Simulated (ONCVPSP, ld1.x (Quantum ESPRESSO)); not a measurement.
Pseudopotentials across the periodic table

Generated with ld1.x 7.5 (TM, RRKJ, ultrasoft, PAW), atompaw 4.2 or ONCVPSP 4.0.1. The cutoff is in Ry: for ld1.x and atompaw files where the sum of valence levels is converged to 10 mRy in a Bessel basis, for ONCV files where the hardest occupied wave has 1 mHa per electron of residual kinetic energy. The error is the largest all-electron minus pseudo excitation energy over each file’s own four to seven test configurations (ionisations up to +4, promotions, holes and added fractions of an electron), all of which were solved. The labels leave out finer settings (local radius, basis sizes, second energies), which also bear on the numbers. Spin-polarised tests are not counted. The rows are a selection from randomly drawn settings: files with unsolved tests, undetermined cutoffs or missed reference levels are left out.

```csv
element,potential,cutoff (Ry),largest error (meV),bound ghosts
He,"ultrasoft, LDA (PZ), scalar-relativistic, rc 0.80/0.75 (sp), local smoothed, core correction no, reference 1s2",55,-23,none
F,"ultrasoft, LDA (PZ), scalar-relativistic, rc 0.90/1.20 (sp), local smoothed, core correction no, reference 2s2 2p5",50,+115,none
Cu,"TM, LDA (PZ), scalar-relativistic, rc 1.15/0.85/1.30 (spd), local s, core correction yes, reference 3s2 3p6 3d8 4s0 4p0",160,+1217,none
I,"ONCV, PBE, scalar-relativistic, rc 1.20/1.50/0.85 (spd), local smoothed, core correction no, reference 4s2 4p6 4d10 5s2 5p5, qcut 12.5/9.6/13, projectors 3/2/2",122,-17,none
Ta,"TM, LDA (PZ), fully relativistic, rc 2.35/4.00/2.25 (spd), local s, core correction no, reference 5d3 6s1.75 6p0.25",30,+120,none
Ra,"ONCV, PBE, scalar-relativistic, rc 3.20/2.70/2.55 (spd), local smoothed, core correction yes, reference 6s2 6p6 7s2, qcut 3.6/5/3.6, projectors 3/2/2",14,-6.9,none
```

Fill in the row for Mg: ONCV, PBE, scalar-relativistic, rc 1.35/1.30/1.05 (spd), local smoothed, core correction no, reference 2s2 2p6 3s1 3p1, qcut 9.5/11.8/8.1, projectors 2/2/2.

cutoff 101 Ry, largest error -0.9 meV, bound ghosts: none.

Fill in the row for O: ultrasoft, PBEsol, non-relativistic, rc 1.00/1.45/1.30 (spd), local smoothed, core correction no, reference 2s2 2p4.

cutoff 35 Ry, largest error -2159 meV, bound ghosts: none.

Timing: 8 timed runs behind this took 2.5 to 7.4 s of wall time each (median 4.2 s), on one thread (processor not recorded).
